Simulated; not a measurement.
Q: Charge is removed step by step from the 6p down level of Fm, starting from [Hg] 5f12 6p(up 3, down 3) 7s2. Calculated with a radial shooting solver on a logarithmic mesh with Libxc functionals: scalar-relativistic Kohn-Sham, PBE, spin-polarised, spherical densities, point nucleus; open shells are filled with parallel spins first (spin-orbit coupling, left out, can overturn this in heavy ions). At the starting occupation the eigenvalue is -24.529 eV. Estimate the energy to remove one whole electron from this level, the eigenvalue at the end, and how far E(n) bends from a straight line.

A: Delta-SCF 29.428 eV; final eigenvalue -34.686 eV; the deviation from the straight line is -1.272 eV at 0.5 electron removed, the largest on the grid computed. Slater's transition state (half an electron removed) gives 29.428 eV. Integrating minus the eigenvalue over the occupation (Janak's theorem) gives 29.487 eV. In this scalar-relativistic scheme the density is built from large components alone, so the theorem holds only approximately. The mean slope of the eigenvalue, de/dn, is 10.2 eV per electron.

Cost: 9 timed runs behind this took 0.51 to 0.54 s of wall time each (median 0.53 s), on one thread (processor not recorded).
